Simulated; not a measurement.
Values are calculated unless marked as measured or tabulated.
Species: Po XXVIII. Configuration: [Kr] 4d10 4f11 (the NIST ground configuration).

Code: a radial shooting solver on a logarithmic mesh with Libxc functionals. Model: non-relativistic Kohn-Sham, TPSS, spin-polarised, spherical densities, point nucleus; open shells are filled with parallel spins first (spin-orbit coupling, left out, can overturn this in heavy ions); meta-GGA in the generalised Kohn-Sham scheme; relativity is left out, which matters for an element this heavy.

Energy parts (hartree):
total: -20355.0706
kinetic: 20351.5949
electron-nucleus: -46703.1852
Hartree: 6342.9013
exchange-correlation: -346.3815

Orbitals (lengths in bohr, moments of r in powers of bohr):
[
 {"orbital": "1s up", "occ.": "1", "eigenvalue (hartree)": "-3084.148", "<r^2>": "0.0004333", "<r>": "0.01801"},
 {"orbital": "1s down", "occ.": "1", "eigenvalue (hartree)": "-3084.148", "<r^2>": "0.0004333", "<r>": "0.01801"},
 {"orbital": "2s up", "occ.": "1", "eigenvalue (hartree)": "-546.8859", "<r^2>": "0.006704", "<r>": "0.07565"},
 {"orbital": "2s down", "occ.": "1", "eigenvalue (hartree)": "-546.8819", "<r^2>": "0.006703", "<r>": "0.07565"},
 {"orbital": "2p up", "occ.": "3", "eigenvalue (hartree)": "-528.1246", "<r^2>": "0.004937", "<r>": "0.06388"},
 {"orbital": "2p down", "occ.": "3", "eigenvalue (hartree)": "-528.1222", "<r^2>": "0.004937", "<r>": "0.06388"},
 {"orbital": "3s up", "occ.": "1", "eigenvalue (hartree)": "-153.6103", "<r^2>": "0.04088", "<r>": "0.1895"},
 {"orbital": "3s down", "occ.": "1", "eigenvalue (hartree)": "-153.4706", "<r^2>": "0.04084", "<r>": "0.1894"},
 {"orbital": "3p up", "occ.": "3", "eigenvalue (hartree)": "-144.6669", "<r^2>": "0.03750", "<r>": "0.1802"},
 {"orbital": "3p down", "occ.": "3", "eigenvalue (hartree)": "-144.5401", "<r^2>": "0.03746", "<r>": "0.1801"},
 {"orbital": "3d up", "occ.": "5", "eigenvalue (hartree)": "-128.0533", "<r^2>": "0.02866", "<r>": "0.1568"},
 {"orbital": "3d down", "occ.": "5", "eigenvalue (hartree)": "-127.9608", "<r^2>": "0.02862", "<r>": "0.1567"},
 {"orbital": "4s up", "occ.": "1", "eigenvalue (hartree)": "-55.66771", "<r^2>": "0.1825", "<r>": "0.4032"},
 {"orbital": "4s down", "occ.": "1", "eigenvalue (hartree)": "-55.50224", "<r^2>": "0.1828", "<r>": "0.4035"},
 {"orbital": "4p up", "occ.": "3", "eigenvalue (hartree)": "-51.65742", "<r^2>": "0.1838", "<r>": "0.4033"},
 {"orbital": "4p down", "occ.": "3", "eigenvalue (hartree)": "-51.48950", "<r^2>": "0.1841", "<r>": "0.4037"},
 {"orbital": "4d up", "occ.": "5", "eigenvalue (hartree)": "-44.28070", "<r^2>": "0.1833", "<r>": "0.4001"},
 {"orbital": "4d down", "occ.": "5", "eigenvalue (hartree)": "-44.10469", "<r^2>": "0.1838", "<r>": "0.4007"},
 {"orbital": "4f up", "occ.": "7", "eigenvalue (hartree)": "-34.32765", "<r^2>": "0.1717", "<r>": "0.3853"},
 {"orbital": "4f down", "occ.": "4", "eigenvalue (hartree)": "-34.12715", "<r^2>": "0.1727", "<r>": "0.3863"},
 {"orbital": "5s up", "occ.": "0", "eigenvalue (hartree)": "-27.70377", "<r^2>": "0.6388", "<r>": "0.7581"},
 {"orbital": "5s down", "occ.": "0", "eigenvalue (hartree)": "-27.63536", "<r^2>": "0.6410", "<r>": "0.7595"},
 {"orbital": "5p up", "occ.": "0", "eigenvalue (hartree)": "-25.99167", "<r^2>": "0.6697", "<r>": "0.7751"},
 {"orbital": "5p down", "occ.": "0", "eigenvalue (hartree)": "-25.92566", "<r^2>": "0.6721", "<r>": "0.7765"}
]

The highest occupied level is 4f down at -928.65 eV. The density falls to 0.001 e/bohr^3 at r = 1.24 bohr. Spin moment in Bohr magnetons: 3. The spin density at the nucleus is -4.078 e/bohr^3 (1s 0.003, 2s -0.715, 3s -7.673, 4s 4.306). Summed over all electrons, <r^2> = 5.834 bohr^2, which gives a Langevin (diamagnetic) susceptibility term of -4.62 x 10^-6 cm^3/mol. For comparison, the ionisation energy in NIST's Atomic Spectra Database is 930 eV (theoretical). In exact Kohn-Sham theory the highest level is minus the ionisation energy; the functional's error, spin-orbit coupling or QED terms that a run lacks, the filling of open shells and the uncertainty of a tabulated value can all part the two.

Run time: the calculation behind this took 0.18 s of wall time on one thread (processor not recorded).
